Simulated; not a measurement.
C12H22N2O4V⁺, that is V(en)(acac)2 with one electron fewer. The state is a quintet with charge 1. Geometry PBE-D4/def2-SVP, that of the neutral quartet; atoms count from 1.

```
atom   x (Å)   y (Å)   z (Å)
  V1   0.019  -0.049  -0.091
  N2   1.756  -0.608  -1.331
  C3   1.297  -1.605  -2.315
  C4  -0.066  -1.184  -2.866
  N5  -1.025  -1.055  -1.754
  H6   2.135   0.235  -1.784
  H7   2.486  -0.989  -0.716
  H8   2.012  -1.764  -3.154
  H9   1.194  -2.570  -1.776
 H10   0.021  -0.183  -3.338
 H11  -0.393  -1.900  -3.655
 H12  -1.370  -1.971  -1.433
 H13  -1.840  -0.488  -2.018
 O14   1.240   0.825   1.205
 C15   1.736   2.012   1.096
 C16   2.667   2.427   2.214
 C17   1.471   2.913   0.034
 C18   0.580   2.687  -1.043
 C19   0.351   3.770  -2.075
 O20  -0.100   1.599  -1.215
 H21   3.165   3.397   2.023
 H22   2.098   2.502   3.166
 H23   3.437   1.643   2.373
 H24   1.974   3.890   0.069
 H25   1.040   4.629  -1.956
 H26  -0.694   4.144  -2.002
 H27   0.463   3.353  -3.099
 O28   0.213  -1.862   0.727
 C29  -0.675  -2.470   1.445
 C30  -0.304  -3.867   1.897
 C31  -1.914  -1.907   1.834
 C32  -2.363  -0.597   1.530
 C33  -3.689  -0.116   2.076
 O34  -1.722   0.259   0.807
 H35  -1.138  -4.390   2.403
 H36   0.034  -4.473   1.029
 H37   0.558  -3.817   2.598
 H38  -2.572  -2.529   2.459
 H39  -4.258  -0.911   2.594
 H40  -4.306   0.301   1.253
 H41  -3.518   0.719   2.790
```

Single mean-field runs in def2-TZVP are fitted with def2-universal-jkfit. At PBE0-D4/def2-TZVP a triplet of charge 1 lies 2.93 eV below the quintet, each at its own geometry.

Estimate the Mulliken populations of the heavy atoms from the PBE0/def2-TZVP orbitals of the program.


```json
{"atom": "V1", "charge (e)": "0.63", "spin (α − β)": "2.61", "d electrons": "3.49"}
{"atom": "N2", "charge (e)": "-0.43", "spin (α − β)": "-0.04", "d electrons": "–"}
{"atom": "C3", "charge (e)": "-0.16", "spin (α − β)": "0.00", "d electrons": "–"}
{"atom": "C4", "charge (e)": "-0.18", "spin (α − β)": "0.01", "d electrons": "–"}
{"atom": "N5", "charge (e)": "-0.42", "spin (α − β)": "-0.05", "d electrons": "–"}
{"atom": "O14", "charge (e)": "-0.35", "spin (α − β)": "0.18", "d electrons": "–"}
{"atom": "C15", "charge (e)": "0.36", "spin (α − β)": "0.21", "d electrons": "–"}
{"atom": "C16", "charge (e)": "-0.39", "spin (α − β)": "-0.03", "d electrons": "–"}
{"atom": "C17", "charge (e)": "-0.23", "spin (α − β)": "0.68", "d electrons": "–"}
{"atom": "C18", "charge (e)": "0.33", "spin (α − β)": "0.23", "d electrons": "–"}
{"atom": "C19", "charge (e)": "-0.39", "spin (α − β)": "-0.03", "d electrons": "–"}
{"atom": "O20", "charge (e)": "-0.36", "spin (α − β)": "0.18", "d electrons": "–"}
{"atom": "O28", "charge (e)": "-0.45", "spin (α − β)": "-0.05", "d electrons": "–"}
{"atom": "C29", "charge (e)": "0.40", "spin (α − β)": "0.03", "d electrons": "–"}
{"atom": "C30", "charge (e)": "-0.39", "spin (α − β)": "0.00", "d electrons": "–"}
{"atom": "C31", "charge (e)": "-0.48", "spin (α − β)": "0.00", "d electrons": "–"}
{"atom": "C32", "charge (e)": "0.44", "spin (α − β)": "0.03", "d electrons": "–"}
{"atom": "C33", "charge (e)": "-0.39", "spin (α − β)": "0.00", "d electrons": "–"}
{"atom": "O34", "charge (e)": "-0.44", "spin (α − β)": "-0.04", "d electrons": "–"}
```
Mulliken values depend strongly on the basis.

Where does the spin sit?

Summed by element: V 2.61, N -0.09, C 1.13, H 0.06, O 0.28, of 4 unpaired in all. Largest on single atoms: V1 2.61, C17 0.68, C18 0.23.

And the Mayer bond orders between heavy atoms (over 0.3)?

V1–N2 0.40 (2.21 Å); V1–N5 0.40 (2.21 Å); V1–O14 0.59 (1.98 Å); V1–O20 0.54 (2.00 Å); V1–O28 0.54 (2.00 Å); V1–O34 0.62 (1.98 Å); N2–C3 0.96 (1.47 Å); C3–C4 1.00 (1.53 Å); C4–N5 0.97 (1.47 Å); O14–C15 1.38 (1.29 Å); C15–C16 0.99 (1.51 Å); C15–C17 1.19 (1.42 Å); C17–C18 1.19 (1.42 Å); C18–C19 0.99 (1.51 Å); C18–O20 1.42 (1.29 Å); O28–C29 1.35 (1.29 Å); C29–C30 0.98 (1.51 Å); C29–C31 1.38 (1.42 Å); C31–C32 1.38 (1.42 Å); C32–C33 0.99 (1.51 Å); C32–O34 1.29 (1.29 Å).
